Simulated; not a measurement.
Md, 101 electrons, occupied as [Rn] 5f13 7s2. Method: Dirac Kohn-Sham, BLYP, spin-unpolarised, spherical densities, finite nucleus; open shells are shared between the two j in proportion to 2j + 1; Fermi nuclear charge, rms radius 5.89 fm (estimated from 0.836 A^(1/3) + 0.57 fm); computed with a radial shooting solver on a logarithmic mesh with Libxc functionals.

Unscreened Slater integrals over Kohn-Sham orbitals (cm^-1). Large and small components are both included. Empty in this configuration: 7p1/2.

\begin{tabular}{lr}
integral & value \\ \hline
F0(7s1/2,7s1/2) & 52225 \\
F0(7s1/2,5f7/2) & 67065 \\
G3(7s1/2,5f7/2) & 3371.5 \\
F0(7s1/2,5f5/2) & 67277 \\
G3(7s1/2,5f5/2) & 3013.8 \\
F0(7s1/2,6p3/2) & 64945 \\
G1(7s1/2,6p3/2) & 8010.0 \\
F0(7s1/2,7p1/2) & 42118 \\
G1(7s1/2,7p1/2) & 24780 \\
F0(5f7/2,5f7/2) & 180870 \\
F2(5f7/2,5f7/2) & 87783 \\
F4(5f7/2,5f7/2) & 56859 \\
F6(5f7/2,5f7/2) & 41614 \\
F0(5f7/2,5f5/2) & 184580 \\
F2(5f7/2,5f5/2) & 89831 \\
F4(5f7/2,5f5/2) & 58268 \\
G2(5f7/2,5f5/2) & 89663 \\
G4(5f7/2,5f5/2) & 58182 \\
G6(5f7/2,5f5/2) & 42617 \\
F0(5f7/2,6p3/2) & 135650 \\
F2(5f7/2,6p3/2) & 56275 \\
G2(5f7/2,6p3/2) & 35372 \\
G4(5f7/2,6p3/2) & 25940 \\
F0(5f7/2,7p1/2) & 48169 \\
G4(5f7/2,7p1/2) & 1265.3 \\
F0(5f5/2,5f5/2) & 188470 \\
F2(5f5/2,5f5/2) & 92088 \\
F4(5f5/2,5f5/2) & 59842 \\
F0(5f5/2,6p3/2) & 137170 \\
F2(5f5/2,6p3/2) & 55695 \\
G2(5f5/2,6p3/2) & 33470 \\
G4(5f5/2,6p3/2) & 24793 \\
F0(5f5/2,7p1/2) & 48254 \\
G2(5f5/2,7p1/2) & 1323.5 \\
F0(6p3/2,6p3/2) & 117940 \\
F2(6p3/2,6p3/2) & 63836 \\
F0(6p3/2,7p1/2) & 47294 \\
G2(6p3/2,7p1/2) & 2167.3 \\
F0(7p1/2,7p1/2) & 36420 \\
\end{tabular}

The calculation behind this needed 0.28 s on one thread (processor not recorded).
